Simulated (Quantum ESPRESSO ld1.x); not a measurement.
All-electron atom: U in [Rn] 5f3 6d1 7s1.75 7p0.25 (fractional occupations, a model configuration). Method: Dirac Kohn-Sham, RPBE, spin-unpolarised, spherical densities, point nucleus; open shells fill j = l - 1/2 first; computed with ld1.x of Quantum ESPRESSO 7.5.

Unscreened Slater integrals over Kohn-Sham orbitals (eV). Large and small components are both included. Empty in this configuration: 5f7/2, 6d5/2, 7p3/2.

| integral | value |
|---|---|
| F0(7p3/2,7p3/2) | 3.7493 |
| F2(7p3/2,7p3/2) | 1.9832 |
| F0(7p3/2,7p1/2) | 4.0462 |
| G2(7p3/2,7p1/2) | 2.0319 |
| F0(7p3/2,6d5/2) | 4.5712 |
| F2(7p3/2,6d5/2) | 1.6551 |
| G1(7p3/2,6d5/2) | 1.2433 |
| G3(7p3/2,6d5/2) | 0.84785 |
| F0(7p3/2,6d3/2) | 4.6224 |
| F2(7p3/2,6d3/2) | 1.5694 |
| G1(7p3/2,6d3/2) | 1.0426 |
| G3(7p3/2,6d3/2) | 0.73304 |
| F0(7p3/2,5f7/2) | 4.8992 |
| F2(7p3/2,5f7/2) | 0.72047 |
| G2(7p3/2,5f7/2) | 0.19193 |
| G4(7p3/2,5f7/2) | 0.16526 |
| F0(7p1/2,7p1/2) | 4.4510 |
| F0(7p1/2,6d5/2) | 5.2532 |
| G3(7p1/2,6d5/2) | 1.3182 |
| F0(7p1/2,6d3/2) | 5.3340 |
| G1(7p1/2,6d3/2) | 1.7854 |
| F0(7p1/2,5f7/2) | 5.7623 |
| G4(7p1/2,5f7/2) | 0.25670 |
| F0(6d5/2,6d5/2) | 7.2989 |
| F2(6d5/2,6d5/2) | 3.6640 |
| F4(6d5/2,6d5/2) | 2.3719 |
| F0(6d5/2,6d3/2) | 7.5521 |
| F2(6d5/2,6d3/2) | 3.7960 |
| G2(6d5/2,6d3/2) | 3.7864 |
| G4(6d5/2,6d3/2) | 2.4568 |
| F0(6d5/2,5f7/2) | 9.2388 |
| F2(6d5/2,5f7/2) | 2.9932 |
| F4(6d5/2,5f7/2) | 1.6131 |
| G1(6d5/2,5f7/2) | 2.1138 |
| G3(6d5/2,5f7/2) | 1.4544 |
| G5(6d5/2,5f7/2) | 1.0610 |
| F0(6d3/2,6d3/2) | 7.8325 |
| F2(6d3/2,6d3/2) | 3.9628 |
| F0(6d3/2,5f7/2) | 9.7769 |
| F2(6d3/2,5f7/2) | 3.3439 |
| G3(6d3/2,5f7/2) | 1.6957 |
| G5(6d3/2,5f7/2) | 1.2348 |
| F0(5f7/2,5f7/2) | 16.351 |
| F2(5f7/2,5f7/2) | 7.8629 |
| F4(5f7/2,5f7/2) | 5.0435 |
| F6(5f7/2,5f7/2) | 3.6701 |

Time and hardware: the calculation behind this needed 2 s (wall time) on one thread (processor not recorded).
